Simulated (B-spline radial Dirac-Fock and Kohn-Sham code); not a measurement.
**No⁷⁵⁺: scattering cross sections and density moments**

System: nobelium as No⁷⁵⁺, [Ar] 3d9.

Input file task.json (cfg lists n, l and occupation; rrms is the nuclear radius in fm):

```json
{"items": [{
  "Z": 102,
  "q": 75,
  "cfg": [[1, 0, 2], [2, 0, 2], [2, 1, 6], [3, 0, 2], [3, 1, 6], [3, 2, 9]],
  "A": 259,
  "rrms": 5.8989,
  "do": ["scatter"],
  "s": [0.0, 0.05, 0.1, 0.15, 0.2, 0.25, 0.3, 0.35, 0.4, 0.45, 0.5, 0.6, 0.7, 0.8, 0.9, 1.0, 1.1, 1.2, 1.4, 1.6, 1.8, 2.0, 2.5, 3.0, 3.5, 4.0, 5.0, 6.0],
  "pz": [0, 0.1, 0.2, 0.3, 0.4, 0.5, 0.6, 0.8, 1.0, 1.2, 1.4, 1.6, 1.8, 2.0, 2.5, 3.0, 4.0, 5.0, 7.0, 10.0, 15.0, 20.0, 30.0, 40.0, 60.0, 100.0],
  "hv_scatter": [1000, 2000, 5000, 8047.8, 20000, 100000, 200000, 500000]
}]}
```

Run with: `python xray_run.py task.json out`

The computed values come from an atomic code on a B-spline grid: relativistic Hartree-Fock (Dirac-Fock) wave functions, averaged over the configuration.

| Item | Value |
| --- | --- |
| Sum of ⟨r⟩ | 2.447 bohr |
| Sum of ⟨r²⟩ | 0.3111 bohr² |
| Sum of ⟨1/r⟩ | 749.50 per bohr |
| Langevin diamagnetic susceptibility | -0.246 × 10⁻⁶ cm³/mol |
| Lamb shielding (α²/3)Σ⟨1/r⟩ | 13300 ppm |

Coherent scattering is the Thomson cross section weighted by f₀², without anomalous dispersion; incoherent scattering is Klein-Nishina weighted by S. The Lamb formula is the non-relativistic shielding expression. Electron correlation is left out. A dash stands where the photon energy is too low for the impulse approximation behind that column.

| hν (keV) | coherent (b) | incoherent (b) | incoherent per electron (b) |
| --- | --- | --- | --- |
| 1 | 484.7 | – | – |
| 2 | 483.9 | – | – |
| 5 | 478.3 | – | – |
| 8.0478 | 468.1 | – | – |
| 20 | 394.8 | – | – |
| 100 | 76.37 | 7.213 | 0.267 |
| 200 | 25.79 | 8.188 | 0.303 |
| 500 | 5.260 | 7.036 | 0.261 |

Incoherent scattering overtakes coherent scattering between 200 and 500 keV.
